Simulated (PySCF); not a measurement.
Compound: 4-isopropylbenzonitrile, C10H11N.
Numbering: `[CH3:1][CH:2]([CH3:3])[c:4]1[cH:5][cH:6][c:7]([C:8]#[N:9])[cH:10][cH:11]1` (hydrogens: H12, H13, H14 on C1; H15 on C2; H16, H17, H18 on C3; H19 on C5; H20 on C6; H21 on C10; H22 on C11)

Computed by this run: PySCF 2.14.0, PBE0-D3(BJ)/def2-SVP geometry optimisation, gas phase; density fitting, grid level 2; the optimiser is geomeTRIC in internal coordinates, started from a GFN2-xTB structure.

Step 0: E = -12016.6857 eV
```
atom  x, y, z in Å  |  force x, y, z in eV/Å
C1     -2.1772   -1.2684    0.4587    0.190   0.337  -0.486
C2     -1.6179   -0.1036   -0.3617   -0.090   0.087   0.562
C3     -2.2523    1.2207    0.0698    0.214  -0.456  -0.362
C4     -0.1163   -0.0403   -0.2443   -0.378  -0.044  -0.234
C5      0.5002    0.1720    0.9860    0.043  -0.009  -0.033
C6      1.8743    0.2291    1.0932   -0.006   0.000  -0.035
C7      2.6653    0.0732   -0.0455   -0.261  -0.025  -0.053
C8      4.0736    0.1295    0.0516   -0.881  -0.031  -0.051
N9      5.2171    0.1749    0.1254    1.710   0.068   0.118
C10     2.0605   -0.1404   -1.2835    0.030   0.019   0.061
C11     0.6839   -0.1941   -1.3716    0.026   0.003   0.046
H12    -3.2506   -1.3518    0.3053   -0.461  -0.070  -0.006
H13    -1.9935   -1.1202    1.5200    0.060   0.031   0.471
H14    -1.7108   -2.2038    0.1569    0.137  -0.408  -0.059
H15    -1.8706   -0.2754   -1.4140    0.014  -0.036  -0.225
H16    -1.8391    2.0455   -0.5071    0.115   0.377  -0.181
H17    -3.3274    1.1903   -0.0918   -0.464   0.036  -0.023
H18    -2.0701    1.4139    1.1240    0.058   0.120   0.457
H19    -0.1003    0.2941    1.8748   -0.267   0.056   0.400
H20     2.3452    0.3944    2.0513    0.182   0.063   0.370
H21     2.6744   -0.2607   -2.1641    0.242  -0.049  -0.344
H22     0.2211   -0.3595   -2.3342   -0.214  -0.068  -0.392
```

**Question.** Estimate the geometry and energy of step 1. (The exact step hangs on the optimiser's Hessian estimate; all steps are aligned on step 0, rigid shifts and turns removed.)

**Answer.** E = -12016.7535 eV, largest force 0.122 eV/Å
```
atom  x, y, z in Å  |  force x, y, z in eV/Å
C1     -2.1960   -1.2719    0.4513   -0.019  -0.051   0.062
C2     -1.6263   -0.1017   -0.3470   -0.010  -0.019  -0.120
C3     -2.2706    1.2209    0.0613   -0.023   0.069   0.043
C4     -0.1192   -0.0402   -0.2415    0.033   0.005   0.031
C5      0.5108    0.1724    0.9925   -0.066   0.007   0.051
C6      1.8928    0.2297    1.0964    0.047   0.011   0.071
C7      2.6890    0.0732   -0.0479   -0.003   0.004   0.010
C8      4.1159    0.1312    0.0503   -0.018  -0.003  -0.010
N9      5.2719    0.1777    0.1267    0.027   0.002   0.008
C10     2.0737   -0.1398   -1.2877    0.057  -0.012  -0.072
C11     0.6881   -0.1944   -1.3729   -0.057  -0.011  -0.072
H12    -3.2854   -1.3497    0.3072    0.025   0.010   0.002
H13    -2.0125   -1.1434    1.5312   -0.011  -0.014  -0.035
H14    -1.7413   -2.2268    0.1465   -0.007   0.018   0.000
H15    -1.8622   -0.2755   -1.4126    0.009   0.009   0.054
H16    -1.8703    2.0622   -0.5250   -0.006  -0.019   0.007
H17    -3.3615    1.1870   -0.0893    0.026  -0.008   0.005
H18    -2.0895    1.4395    1.1270   -0.011   0.001  -0.038
H19    -0.0935    0.2967    1.8958    0.026  -0.004  -0.026
H20     2.3695    0.3962    2.0652   -0.015  -0.005  -0.029
H21     2.6892   -0.2624   -2.1820   -0.020   0.004   0.027
H22     0.2171   -0.3615   -2.3464    0.016   0.005   0.030
```

The energy changes by -0.0679 eV. The first-order estimate −F·Δx gives -0.1403 eV and the mean of the old and new forces, exact on a quadratic surface, -0.0684 eV. The step makes an angle of 66° with the force vector and moves no atom by more than 0.055 Å.

What follows is the cost of the whole optimisation. Hardware: an Arm Neoverse V2 with one thread (shared host). Cost: 1.7 min of wall time, 0.96 GiB resident at most.
